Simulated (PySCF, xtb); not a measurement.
(E)-1,1-difluorobut-2-ene (C₄H₆F₂), SMILES C/C=C/C(F)F.

GFN2-xTB (xtb) at its own geometry gives an orbital gap of 5.25 eV and a dipole moment of 3.34 D.

Geometry: B3LYP-D3(BJ)/def2-SVP. One conformer was computed; it need not be the lowest.

Question: What does PBE/def2-TZVP run with PySCF give? (The exact figures need the calculation; the answer reports its results.)

Answer: gap 5.40 eV (levels -6.65 and -1.25 eV), dipole 2.35 D.
